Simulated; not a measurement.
Species: Th+. Configuration: [Rn] 5f1 7s1 7p1 (not the ground configuration).

All-electron calculation, scalar-relativistic Kohn-Sham, BLYP, spin-polarised, spherical densities, finite nucleus; open shells are filled with parallel spins first (spin-orbit coupling, left out, can overturn this in heavy ions); Fermi nuclear charge, rms radius 5.7848 fm. Program: a radial shooting solver on a logarithmic mesh with Libxc functionals.

Energy parts (hartree):
total: -26434.3611
kinetic: 30778.8979
electron-nucleus: -66617.7015
Hartree: 9858.8674
exchange-correlation: -454.4248

Orbitals (lengths in bohr, moments of r in powers of bohr; <r^-3> diverges for s and p1/2; r(90%) holds 90 % of the orbital's charge):
| orbital | occ. | eigenvalue (hartree) | r(90%) | <r^-3> | <r^4> | <r^2> |
|---|---|---|---|---|---|---|
| 1s up | 1 | -4039.618 | 0.0261 | - | 2.202e-07 | 0.0002786 |
| 1s down | 1 | -4039.617 | 0.0261 | - | 2.202e-07 | 0.0002786 |
| 2s up | 1 | -749.3093 | 0.0924 | - | 0.00003047 | 0.004174 |
| 2s down | 1 | -749.3090 | 0.0924 | - | 0.00003047 | 0.004174 |
| 2p up | 3 | -627.5720 | 0.0897 | 43290 | 0.00002714 | 0.003689 |
| 2p down | 3 | -627.5717 | 0.0897 | 43290 | 0.00002714 | 0.003689 |
| 3s up | 1 | -187.9054 | 0.224 | - | 0.001077 | 0.02673 |
| 3s down | 1 | -187.9027 | 0.224 | - | 0.001077 | 0.02673 |
| 3p up | 3 | -153.8950 | 0.234 | 10410 | 0.001264 | 0.02842 |
| 3p down | 3 | -153.8922 | 0.234 | 10410 | 0.001264 | 0.02842 |
| 3d up | 5 | -123.2699 | 0.220 | 1180 | 0.0009739 | 0.02363 |
| 3d down | 5 | -123.2677 | 0.220 | 1180 | 0.0009739 | 0.02363 |
| 4s up | 1 | -47.33368 | 0.475 | - | 0.02209 | 0.1242 |
| 4s down | 1 | -47.33150 | 0.475 | - | 0.02209 | 0.1242 |
| 4p up | 3 | -36.20744 | 0.515 | 2702 | 0.03039 | 0.1443 |
| 4p down | 3 | -36.20550 | 0.515 | 2702 | 0.03039 | 0.1443 |
| 4d up | 5 | -24.63379 | 0.549 | 277.6 | 0.03863 | 0.1582 |
| 4d down | 5 | -24.63170 | 0.549 | 277.6 | 0.03862 | 0.1581 |
| 4f up | 7 | -12.24057 | 0.576 | 61.15 | 0.04690 | 0.1611 |
| 4f down | 7 | -12.23757 | 0.576 | 61.16 | 0.04687 | 0.1610 |
| 5s up | 1 | -10.53793 | 0.986 | - | 0.4163 | 0.5443 |
| 5s down | 1 | -10.52826 | 0.985 | - | 0.4155 | 0.5438 |
| 5p up | 3 | -7.14924 | 1.12 | 617.1 | 0.6888 | 0.6932 |
| 5p down | 3 | -7.13615 | 1.12 | 618.3 | 0.6868 | 0.6922 |
| 5d up | 5 | -3.49866 | 1.36 | 50.51 | 1.490 | 0.9893 |
| 5d down | 5 | -3.48083 | 1.36 | 50.67 | 1.485 | 0.9872 |
| 6s up | 1 | -1.89895 | 2.20 | - | 10.21 | 2.670 |
| 6s down | 1 | -1.87536 | 2.20 | - | 10.23 | 2.674 |
| 6p up | 3 | -1.08761 | 2.73 | 100.0 | 24.17 | 4.034 |
| 6p down | 3 | -1.06606 | 2.72 | 99.64 | 24.00 | 4.028 |
| 7s up | 1 | -0.38581 | 5.37 | - | 360.7 | 15.87 |
| 7s down | 0 | -0.35172 | 5.35 | - | 355.5 | 15.65 |
| 5f up | 1 | -0.34620 | 2.75 | 4.047 | 28.10 | 3.469 |
| 5f down | 0 | -0.32307 | 2.72 | 4.076 | 26.73 | 3.414 |
| 7p up | 1 | -0.23544 | 6.90 | 13.58 | 984.3 | 26.12 |

The highest occupied level is 7p up at -6.407 eV. The configuration is held as typed, so some empty levels lie below it. The electron density at the nucleus is 5.73e+06 e/bohr^3 (large components only). The density falls to 0.001 e/bohr^3 at r = 5.33 bohr. Summed over all electrons, <r^2> = 95.56 bohr^2, which gives a Langevin (diamagnetic) susceptibility term of -75.7 x 10^-6 cm^3/mol.

Time and hardware: the run behind this needed 0.45 s of wall time on one thread (processor not recorded).
